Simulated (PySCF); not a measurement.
Job file and geometry (Å, from PBE0-D3(BJ)/def2-SVP) of an NMR shielding run on `[O]=[Nb+]1234([Br])([Br])<-[cH]5[cH]->1[cH]->2[cH-]->3[cH]->45`, C$_{5}$H$_{5}$Br$_{2}$NbO, GIAO PBE0/pcSseg-1 Nb:def2-TZVP NMR shielding, core potentials past Kr, else non-relativistic, gas phase (PySCF); density fitting, a coarse starting grid and PySCF grid level 2 are the driver's defaults:

```
$ OMP_NUM_THREADS=1 python probes_run.py task.json out

{"job": {"kind": "nmr", "xc": "PBE0", "basis": {"default": "pcSseg-1", "Nb": "def2-TZVP"}}, "charge": 0, "multiplicity": 1}
Nb     0.234362     0.001301    -1.313109
C     -1.246326    -0.104579     0.764162
C     -0.515389     1.101615     0.791496
C      0.870660     0.780724     0.861656
C      0.990166    -0.628604     0.873326
C     -0.319471    -1.174806     0.791115
H     -2.326459    -0.198259     0.658723
H     -0.932974     2.105781     0.745196
H      1.695637     1.492255     0.880717
H      1.921768    -1.192117     0.898526
H     -0.566867    -2.234371     0.753456
O      1.826836     0.003010    -1.881603
Br    -0.823732     1.950267    -2.390786
Br    -0.827640    -1.946026    -2.389667
```

Task: What does the program print?

Result: 
```
coarse grid: 66280 points
cycle   1  E = -5465.5971823394  dE = -2.458e-02  |g| = 5.664e+00  |ddm| = 6.418e+00
cycle   2  E = -5408.3265834252  dE =  5.727e+01  |g| = 8.149e+00  |ddm| = 5.986e+01
cycle   3  E = -5438.7247891822  dE = -3.040e+01  |g| = 9.288e+00  |ddm| = 6.031e+01
cycle   4  E = -5453.9348244519  dE = -1.521e+01  |g| = 7.658e+00  |ddm| = 6.701e+00
cycle   5  E = -5454.0439540134  dE = -1.091e-01  |g| = 7.655e+00  |ddm| = 3.215e-01
cycle   6  E = -5454.5801372058  dE = -5.362e-01  |g| = 7.577e+00  |ddm| = 3.961e-01
cycle   7  E = -5454.5525503705  dE =  2.759e-02  |g| = 7.590e+00  |ddm| = 1.673e-01
cycle   8  E = -5454.5707868850  dE = -1.824e-02  |g| = 7.576e+00  |ddm| = 7.949e-01
cycle   9  E = -5454.4724354690  dE =  9.835e-02  |g| = 7.580e+00  |ddm| = 5.669e-01
cycle  10  E = -5447.0714124330  dE =  7.401e+00  |g| = 9.257e+00  |ddm| = 7.379e+00
cycle  11  E = -5339.2819153829  dE =  1.078e+02  |g| = 1.324e+01  |ddm| = 7.226e+01
cycle  12  E = -5468.3307895202  dE = -1.290e+02  |g| = 3.577e+00  |ddm| = 7.333e+01
cycle  13  E = -5464.7082178223  dE =  3.623e+00  |g| = 5.170e+00  |ddm| = 9.726e+00
cycle  14  E = -5472.5603111422  dE = -7.852e+00  |g| = 9.084e-01  |ddm| = 4.380e+00
cycle  15  E = -5472.3658486378  dE =  1.945e-01  |g| = 1.315e+00  |ddm| = 1.987e+00
cycle  16  E = -5472.7302033505  dE = -3.644e-01  |g| = 4.986e-01  |ddm| = 1.105e+00
cycle  17  E = -5472.7748496909  dE = -4.465e-02  |g| = 2.391e-01  |ddm| = 4.795e-01
cycle  18  E = -5472.7857613186  dE = -1.091e-02  |g| = 5.532e-02  |ddm| = 2.066e-01
cycle  19  E = -5472.7864460872  dE = -6.848e-04  |g| = 1.933e-02  |ddm| = 5.988e-02
cycle  20  E = -5472.7865467832  dE = -1.007e-04  |g| = 5.909e-03  |ddm| = 2.176e-02
cycle  21  E = -5472.7865551389  dE = -8.356e-06  |g| = 3.094e-03  |ddm| = 1.022e-02
final grid: 134664 points
cycle  22  E = -5472.7864096347  dE =  4.884e-06  |g| = 5.570e-03  |ddm| = 8.719e-03
cycle  23  E = -5472.7863760474  dE =  3.359e-05  |g| = 1.351e-02  |ddm| = 1.505e-02
cycle  24  E = -5472.7864143458  dE = -3.830e-05  |g| = 3.782e-03  |ddm| = 1.030e-02
cycle  25  E = -5472.7864171414  dE = -2.796e-06  |g| = 2.931e-04  |ddm| = 2.374e-03
cycle  26  E = -5472.7864171548  dE = -1.342e-08  |g| = 7.339e-05  |ddm| = 2.641e-04
cycle  27  E = -5472.7864171562  dE = -1.406e-09  |g| = 2.052e-05  |ddm| = 8.750e-05
cycle  28  E = -5472.7864171563  dE = -1.273e-10  |g| = 1.064e-05  |ddm| = 3.322e-05
converged SCF energy = -5472.7864171563

GIAO shielding tensors (ppm)
atom      isotropic    diamagn.    paramagn.     s11        s22        s33       span
  0 Nb         nan         nan         nan        nan        nan        nan        nan
  1 C       66.389     250.915    -184.526      0.313     36.810    162.045    161.732
  2 C       57.277     250.515    -193.238    -11.786     25.073    158.544    170.331
  3 C       73.854     251.727    -177.873      9.986     56.096    155.480    145.494
  4 C       72.752     251.705    -178.953      6.381     55.688    156.188    149.807
  5 C       60.013     250.704    -190.692     -6.576     29.174    157.440    164.016
  6 H       25.011      30.614      -5.603     22.790     25.176     27.068      4.278
  7 H       24.186      30.960      -6.773     22.371     24.585     25.603      3.231
  8 H       25.043      30.927      -5.884     21.647     24.824     28.656      7.009
  9 H       25.006      30.942      -5.936     21.538     24.757     28.722      7.184
 10 H       24.276      30.995      -6.719     22.159     24.869     25.800      3.641
 11 O     -687.318     397.201   -1084.519  -1230.990   -911.071     80.108   1311.097
 12 Br    1864.796    3124.876   -1260.080    715.050   2168.180   2711.157   1996.107
 13 Br    1851.810    3124.908   -1273.098    724.777   2136.177   2694.476   1969.699
```

Task: Turn these shieldings into chemical shifts. δ = σ(ref) − σ, references computed at the same level: 13C (184.41 ppm) and 1H (31.27 ppm) vs TMS; H2O for 17O (334.56 ppm); HBr for 79Br (2584.45 ppm).

Result: Averaging equivalent atoms: C 1/2/3/4/5: 118.4; H 6/7/8/9/10: 6.56; O 11: 1021.9; Br 12/13: 726 ppm. No reference was computed at this level for Nb. Unscaled 17O shifts of doubly bonded oxygen tend to come out too high, by tens of ppm or more. Experimental scales use liquid or dissolved standards, which lie at an offset from isolated H2O (liquid H2O: subtract about 36 ppm).

Nb is described by an effective core potential, so it has no shielding of its own here; spin–orbit effects on the atoms bonded to it, which can be large, are absent, and the values of these neighbours are rough. Relativistic effects, spin–orbit coupling among them, are left out; they matter for Br and for the light atoms bonded to it. The averaged C atoms aren't alike in the static structure (σ from 57 to 74 ppm); the average presumes fast exchange among these sites.

Size and cost of the density-fitted run: 249 basis functions, 110 s wall time on 1 thread of an Arm Neoverse V1, shared host; peak memory 1.5 GiB.
